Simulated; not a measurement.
H6Al2O2, singlet, geometry from GFN2-xTB (such geometries of metal compounds can be far from the true shape); WB97X/STO-3G.

Here is a job for the program.
Input:
```yaml
crystal:
  periodic: [false, false, false]
  atoms:
    - {symbol: Al, position_ang: [1.36847946, 0.15965929, 0.00308650]}
    - {symbol: Al, position_ang: [-1.36847946, -0.15965929, -0.00308650]}
    - {symbol: O, position_ang: [-0.14081808, 1.20708910, -0.00529499]}
    - {symbol: H, position_ang: [-0.25165723, 2.15719961, -0.00946273]}
    - {symbol: H, position_ang: [2.06409913, 0.24681461, 1.37200260]}
    - {symbol: H, position_ang: [2.07156492, 0.23568967, -1.36267493]}
    - {symbol: O, position_ang: [0.14081808, -1.20708910, 0.00529499]}
    - {symbol: H, position_ang: [0.25165723, -2.15719961, 0.00946273]}
    - {symbol: H, position_ang: [-2.07156492, -0.23568967, 1.36267493]}
    - {symbol: H, position_ang: [-2.06409913, -0.24681461, -1.37200260]}
basis:
  gaussian:
    orbitals: STO-3G
hamiltonian:
  xc: {name: wB97X}
```

What does the program print? Leave out banner, timings and long lists.


```
Functional definition: wB97X
423 factors; integrals over basis functions are off by at most 8.0e-5 eV
188 factors; integrals over basis functions are off by at most 1.4e-6 eV
mean field evaluation 1: about -17170.6317 eV, gradient 2.7e1 eV
mean field evaluation 2: about -17172.5715 eV, gradient 1.2e1 eV
mean field evaluation 4: about -17172.9632 eV, gradient 3.6e-1 eV
mean field evaluation 8: about -17172.9192 eV, gradient 2.3e-3 eV
mean field -17172.91922804 eV, -631.0931414077 hartree, gradient 1.7e-5 eV, S^2 0.000000; 0 other end points of the search recorded, 0 dependent functions left out
reference -17172.91920606 eV, -631.0931405999 hartree; 24, 24 occupied and 10, 10 virtual orbitals, 423 factors
Total energy: -17172.91920606 eV, -631.0931405999 hartree
```
